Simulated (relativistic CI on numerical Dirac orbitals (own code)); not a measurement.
**Sensitivity of the levels of Rg XVI to α and to the nuclear radius**

These numbers are calculated, not measured: Dirac-Coulomb-Breit CI, separate exchange-only KLI orbitals for each configuration, derivatives by finite differences, unscaled Slater integrals, QED left out (own radial code, finite nucleus).

Configuration list (outside the closed core [Xe] 4f14 5d10): 5f¹⁰6s²6p⁶, 5f¹²6s²6p⁴, 5f¹²6p⁶, 5f¹¹6s6p⁶, 5f¹²6s6p⁵, 5f¹¹6p⁶7s, 5f¹⁰6p⁶7s². Levels of other configurations are missing.

With x = (α/α₀)² − 1 an excitation energy changes as ω = ω₀ + qx; K = 2q/ω₀ is the relative enhancement. Terms are leading LS components, so labels can repeat. The field-shift factor is F = δν/δ⟨r²⟩ for the transition from the lowest level.

Lowest level 5f¹²6s²6p⁴ ⁵I8.

| Level | ω₀ (cm⁻¹) | q (cm⁻¹) | K | F (GHz/fm²) |
| --- | --- | --- | --- | --- |
| 5f¹²6s²6p⁴ ³I7 | 4423.0 | 21.12 | 0.00955 | 4.07 |
| 5f¹²6s²6p⁴ ³H6 | 5200.5 | -2429 | -0.934 | 3.76 |
| 5f¹²6s²6p⁴ ³F4 | 9300.5 | 1558 | 0.335 | -0.503 |
| 5f¹²6s²6p⁴ ³H6 | 9732.5 | 3225 | 0.663 | -2.9 |
| 5f¹²6s²6p⁴ ³G5 | 14577.1 | 2835 | 0.389 | -1 |
| 5f¹²6s²6p⁴ ³D3 | 16132.1 | 1558 | 0.193 | 0.641 |
| 5f¹²6s²6p⁴ ³F4 | 17704.0 | 3519 | 0.398 | -1.3 |
| 5f¹²6s²6p⁴ ³G5 | 20002.8 | 3184 | 0.318 | 3.53 |
| 5f¹²6s²6p⁴ ³F2 | 21479.9 | 3951 | 0.368 | -0.558 |
| 5f¹²6s²6p⁴ ³F4 | 30205.5 | 3556 | 0.235 | -0.683 |
| 5f¹²6s²6p⁴ ³D2 | 31010.3 | 2448 | 0.158 | 1.12 |
| 5f¹²6s²6p⁴ ³P0 | 34648.4 | 6115 | 0.353 | 5.5 |
| 5f¹²6s²6p⁴ ³D3 | 37779.0 | 4367 | 0.231 | 4.56 |
| 5f¹²6s²6p⁴ ³P1 | 38853.6 | 3411 | 0.176 | 6.42 |
| 5f¹²6s²6p⁴ ³H6 | 42111.5 | 9354 | 0.444 | -14.9 |
| 5f¹²6s²6p⁴ ³F4 | 49746.6 | 8255 | 0.332 | -10.8 |
| 5f¹²6s²6p⁴ ³H5 | 50515.2 | 40710 | 1.61 | 27.6 |
| 5f¹²6s²6p⁴ ⁵I7 | 53832.9 | 41170 | 1.53 | 28.1 |
| 5f¹²6s²6p⁴ ⁵H6 | 54464.5 | 37960 | 1.39 | 27.8 |
| 5f¹²6s²6p⁴ ³G3 | 55276.1 | 43090 | 1.56 | 25.2 |
| 5f¹²6s²6p⁴ ⁵G4 | 56664.1 | 41950 | 1.48 | 28.5 |
| 5f¹²6s²6p⁴ ¹D2 | 58952.8 | 15920 | 0.54 | 4.01 |
| 5f¹²6s²6p⁴ ³H5 | 61551.6 | 39360 | 1.28 | 29.8 |

At this charge energies of transitions that change n are usually good to better than 1 %, and those within a shell (Δn = 0) to a few per cent. Terms inside the open d or f shell come out 10 to 20 % too wide with unscaled integrals. Levels and lines within the n = 5 or 6 shells can be off by up to 10 % or somewhat more, and those that change n by about 2 %, since core polarisation is missing.
